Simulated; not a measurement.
Reactions of BClH$_{4}$OSSi, SMILES `[SiH3]OB(S)Cl`.

Computed with an electronic-structure code on PBE0-D4/def2-TZVP structures; ΔE is electronic, products minus reactants. CCSD(T)/CBS is the MP2 limit (def2-TZVPP, def2-QZVPP) plus CCSD(T) − MP2 in def2-TZVPP, frozen cores. This one scheme is used for every species. Elements past krypton have def2 core potentials. For In, Mg, Sc, Y outer-core shells are correlated without core-valence functions, which leaves a few kJ/mol of doubt a bond. Scalar relativity is left out up to krypton. Each species was taken in one conformer, which may not be the lowest.

Order these by ΔE at CCSD(T)/CBS, lowest first. (Best estimate.)
A. `[SiH3]OB(S)Cl` + `C[CH2][Mg][OH]` → `CCB(S)Cl` + `[OH][Mg][O][SiH3]`
B. `[SiH3]OB(S)Cl` + `C[O][Y]([NH2])[O]C` → `NB(S)O[SiH3]` + `C[O][Y]([Cl])[O]C`
C. `[SiH3]OB(S)Cl` + `C=[CH][In]([F])[F]` → `C=CB(S)Cl` + `[F][In]([F])[O][SiH3]`
D. `[SiH3]OB(S)Cl` + `C[SiH2]BO` → `C[SiH2]BO[SiH3]` + `OB(S)Cl`
E. `[SiH3]OB(S)Cl` + `[F][Sc]([O][SiH3])[O][SiH3]` → `[SiH3]OB(S)O[SiH3]` + `[F][Sc]([Cl])[O][SiH3]`
F. `[SiH3]OB(S)Cl` + H₂ → `SBCl` + silanol
G. `[SiH3]OB(S)Cl` + `N=C=C(O)F` → `OC(F)=C=N[SiH3]` + `OB(S)Cl`
H. `[SiH3]OB(S)Cl` + `CC1BO1` → `CB(Cl)O[SiH3]` + `SC1BO1`

B (-162.7 kJ/mol), A (-70.9 kJ/mol), E (-53.4 kJ/mol), D (+4.8 kJ/mol), G (+35.7 kJ/mol), H (+56.3 kJ/mol), C (+68.5 kJ/mol), F (+99.5 kJ/mol).

Largest T1 diagnostic: 0.017, for `[F][In]([F])[O][SiH3]`.

Wall times of runs on species here (2 to 14 atoms): PBE0-D4/def2-TZVPP single point (24 runs), 0.05 to 10 s each on 2 to 4 threads, plus one NVIDIA H100 GPU for 3 of the runs; CCSD(T)/def2-QZVPP single point (2 runs), 0.15 s to 5.5 min each on 2 threads. They ran on various AMD EPYC and Arm Neoverse processors (where recorded). Some hosts and some GPUs were shared, and the program was a development build.
